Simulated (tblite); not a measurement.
Compound: CH9NSSi2.
Bonds: C1–S2, S2–Si3, Si3–Si4, Si4–N5. Hydrogens: H6, H7, H8 on C1; H9, H10 on Si3; H11, H12 on Si4; H13, H14 on N5.

Computed with GFN2-xTB (tblite), gas phase: Langevin dynamics at 300 K from the optimised GFN2-xTB geometry, time step 0.5 fs, friction 0.01 fs⁻¹, 2000 steps. The instantaneous temperature is 2·E(kin)/(3Nk) with all 3N coordinates.

| t (fs) | T (K) | E(pot) above start (eV) | C1–S2 (Å) | S2–Si3 (Å) | Si3–Si4 (Å) | Si4–N5 (Å) | C1–H6 (Å) | C1–S2–Si3–Si4 (°) |
| --- | --- | --- | --- | --- | --- | --- | --- | --- |
| 0 | 232 | 0.000 | 1.815 | 2.153 | 2.296 | 1.725 | 1.086 | -177 |
| 50 | 263 | 0.296 | 1.829 | 2.106 | 2.328 | 1.698 | 1.120 | -177 |
| 100 | 274 | 0.304 | 1.784 | 2.237 | 2.287 | 1.765 | 1.077 | -171 |
| 150 | 245 | 0.420 | 1.797 | 2.209 | 2.285 | 1.741 | 1.082 | -161 |
| 200 | 264 | 0.547 | 1.810 | 2.135 | 2.347 | 1.649 | 1.080 | -139 |
| 250 | 354 | 0.469 | 1.820 | 2.148 | 2.302 | 1.802 | 1.072 | -122 |
| 300 | 352 | 0.435 | 1.808 | 2.273 | 2.306 | 1.786 | 1.118 | -114 |
| 350 | 277 | 0.565 | 1.821 | 2.193 | 2.261 | 1.647 | 1.053 | -103 |
| 400 | 229 | 0.589 | 1.815 | 2.161 | 2.462 | 1.768 | 1.107 | -91 |
| 450 | 334 | 0.369 | 1.809 | 2.113 | 2.403 | 1.776 | 1.051 | -81 |
| 500 | 252 | 0.407 | 1.819 | 2.158 | 2.218 | 1.668 | 1.102 | -68 |
| 550 | 278 | 0.425 | 1.781 | 2.241 | 2.282 | 1.788 | 1.078 | -58 |
| 600 | 316 | 0.551 | 1.752 | 2.287 | 2.324 | 1.755 | 1.088 | -58 |
| 650 | 380 | 0.602 | 1.767 | 2.077 | 2.333 | 1.679 | 1.124 | -68 |
| 700 | 222 | 0.701 | 1.792 | 2.163 | 2.477 | 1.793 | 1.038 | -67 |
| 750 | 419 | 0.528 | 1.784 | 2.174 | 2.250 | 1.768 | 1.143 | -63 |
| 800 | 208 | 0.555 | 1.776 | 2.196 | 2.344 | 1.656 | 1.069 | -51 |
| 850 | 292 | 0.353 | 1.777 | 2.180 | 2.286 | 1.733 | 1.107 | -46 |
| 900 | 215 | 0.421 | 1.809 | 2.161 | 2.336 | 1.782 | 1.072 | -48 |
| 950 | 320 | 0.467 | 1.842 | 2.099 | 2.329 | 1.715 | 1.093 | -46 |
| 1000 | 222 | 0.472 | 1.824 | 2.158 | 2.316 | 1.705 | 1.096 | -47 |

Problem. From 500 fs on, how do temperature and potential energy compare with equipartition?

Solution. The mean temperature of these 11 frames is 284 K against the target 300 K, and the mean potential energy 0.50 eV against 36 × kT/2 = 0.47 eV for 36 classical harmonic modes. For 14 atoms in a canonical ensemble the temperature itself scatters by T·√(2/(3N)) = 65 K; here its standard deviation is 67 K. The whole run lasts only 10 friction times of 100 fs, so these averages carry a wide statistical error.

Problem. What are the kinetic and total energies of the listed frame with the highest potential energy?

Solution. The one at 700 fs, 0.701 eV above the start. Its kinetic energy is 3NkT/2 = 0.402 eV at 222 K, so the sum is 1.10 eV; over the listed frames the sum runs from 0.42 to 1.29 eV, since the thermostat adds and removes energy.

Problem. How much do the listed bonds fluctuate from 500 fs on?

Solution. 
```json
{"bond": "C1–S2", "at the start (Å)": "1.815", "mean (Å)": "1.793", "standard deviation (Å)": "0.026"}
{"bond": "S2–Si3", "at the start (Å)": "2.153", "mean (Å)": "2.172", "standard deviation (Å)": "0.055"}
{"bond": "Si3–Si4", "at the start (Å)": "2.296", "mean (Å)": "2.318", "standard deviation (Å)": "0.063"}
{"bond": "Si4–N5", "at the start (Å)": "1.725", "mean (Å)": "1.731", "standard deviation (Å)": "0.048"}
{"bond": "C1–H6", "at the start (Å)": "1.086", "mean (Å)": "1.092", "standard deviation (Å)": "0.027"}
```

The motion is classical and holds no zero-point motion.

What follows is the cost of the whole dynamics run. Hardware: one thread of an Arm Neoverse V2, no GPU, on a shared host. Cost: 10 s of wall time, 0.18 GiB resident at most.
